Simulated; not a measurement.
Cost and result up the ladder for ZrCp*H3 (C₁₀H₁₈Zr) (29 atoms). Charge 0, multiplicity 1. Geometry: r2SCAN-D4/def2-SVP.

Cartesian coordinates in Å:
```
Zr -0.7148 0.6902 -1.5634
C -0.9933 -2.5536 -0.1252
C -0.4086 -1.1827 0.0258
C 0.8972 -0.7744 -0.3960
C 1.8254 -1.6092 -1.2217
C 1.1293 0.5520 0.0801
C 2.3916 1.3483 -0.0443
C -0.0407 0.9718 0.7997
C -0.1776 2.2726 1.5290
C -0.9851 -0.0988 0.7629
C -2.3581 -0.1086 1.3589
H -0.6983 -3.1917 0.7279
H -0.6480 -3.0454 -1.0453
H -2.0916 -2.5275 -0.1578
H 2.6804 -1.0247 -1.5880
H 1.3134 -2.0405 -2.0989
H 2.2201 -2.4573 -0.6348
H 2.1879 2.4172 -0.2068
H 2.9921 1.2672 0.8796
H 3.0108 1.0027 -0.8829
H 0.2545 3.1095 0.9602
H 0.3508 2.2302 2.4982
H -1.2292 2.5203 1.7265
H -2.6621 0.8919 1.6953
H -2.4050 -0.7883 2.2280
H -3.1132 -0.4628 0.6367
H 0.7569 1.2248 -2.5997
H -1.8241 2.1084 -1.0303
H -1.6607 -0.7419 -2.3138
```

The program on 2 threads of AMD EPYC 7R13 on a shared host and a share (18 GiB) of an NVIDIA H100 80GB HBM3. Times are rough, and most runs start from the orbitals of an earlier one. ωB97X-V/def2-TZVP serves as the yardstick here, not as an exact answer. Differences are given only for rows in sets of like size (and for xTB, whose basis is part of the method), since another set adds its own error. Binding counts from free atoms at the same level (Zr triplet, C triplet, H doublet; other spins of the atoms weren't run), without zero-point energy or a counterpoise term.

In the def2 sets Zr takes a core potential; there is no spin–orbit coupling. Correlated methods freeze 10 core orbitals; core or outer-core shells of Zr are correlated, in sets that lack core-valence functions. The rows differ in basis, and correlated rows in double-zeta sets carry the largest basis error. Single mean-field runs in def2-TZVP are fitted with def2-universal-jkfit.

Correlated methods converge slowly with the basis, most of all in double-zeta sets.

| level | functions | binding energy per atom (eV) | difference from ωB97X-V/def2-TZVP (eV) | remarks |
| --- | --- | --- | --- | --- |
| PBE0-D4/def2-SVP | 261 | 4.43 | – | – |
| CCSD(T)/def2-SVP | 261 | 4.20 | – | test for broken spin undecided |
| MP2/def2-TZVP | 458 | 4.28 | -0.07 | test for broken spin undecided |
| ωB97X-V/def2-TZVP | 458 | 4.34 | 0.00 | – |
| PBE0-D4/def2-TZVP | 458 | 4.38 | 0.04 | – |

Q: Estimate how long each takes.

A: PBE0-D4/def2-TZVP 4 s; PBE0-D4/def2-SVP 7 s; MP2/def2-TZVP 7 s; ωB97X-V/def2-TZVP 11 s; CCSD(T)/def2-SVP 22 s. On shared hardware such times vary by a factor of up to 3.
